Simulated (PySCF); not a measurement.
Relatives of 3-(trifluoromethyl)benzoic acid: gas-phase deprotonation enthalpies (298 K, kJ/mol) at the best site tried

Level of theory: ωB97X-D3(BJ)/ma-def2-SVP single points in PySCF, grid level 2; every species was optimised with PBE0-D3(BJ)/ma-def2-SVP. Enthalpies at 298.15 K use unscaled GFN2-xTB harmonic frequencies. These were taken at the GFN2-xTB minima.

Starting point: 3-(trifluoromethyl)benzoic acid, `O=C(O)c1cccc(C(F)(F)F)c1` (C8H5F3O2), 1395 (`O=C([O-])c1cccc(C(F)(F)F)c1`).

```tsv
molecule	value	change	site or products
3-hydroxybenzoic acid, O=C(O)c1cccc(O)c1 (C7H6O3)	1417	22	O=C([O-])c1cccc(O)c1
4-(trifluoromethyl)benzyl alcohol, OCc1ccc(C(F)(F)F)cc1 (C8H7F3O)	1511	117	[O-]Cc1ccc(C(F)(F)F)cc1
4-methylbenzotrifluoride, Cc1ccc(C(F)(F)F)cc1 (C8H7F3)	1547	152	[CH2-]c1ccc(C(F)(F)F)cc1
3-methylbenzotrifluoride, Cc1cccc(C(F)(F)F)c1 (C8H7F3)	1569	175	[CH2-]c1cccc(C(F)(F)F)c1
1,4-bis(trifluoromethyl)benzene, FC(F)(F)c1ccc(C(F)(F)F)cc1 (C8H4F6)	1581	186	FC(F)(F)c1[c-]cc(C(F)(F)F)cc1
```

Gas phase, one low conformer a species, no spin-orbit coupling; the best conformer of a species may have been missed, which can turn small differences round.

Task: How does the value change on going from the starting point to 4-(trifluoromethyl)benzoic acid, `O=C(O)c1ccc(C(F)(F)F)cc1` (C8H5F3O2)?

Result: It falls by 3 to 1392 (`O=C([O-])c1ccc(C(F)(F)F)cc1`).

Differences come from unrounded values, so a last digit can differ from that of the printed terms.

Cost: 7 timed runs behind this (inputs of 16 to 19 atoms) needed 15 to 82 min of wall time each (median 27 min), on one thread of various Arm Neoverse and Intel Xeon processors. The hosts were shared, so the times are rough.
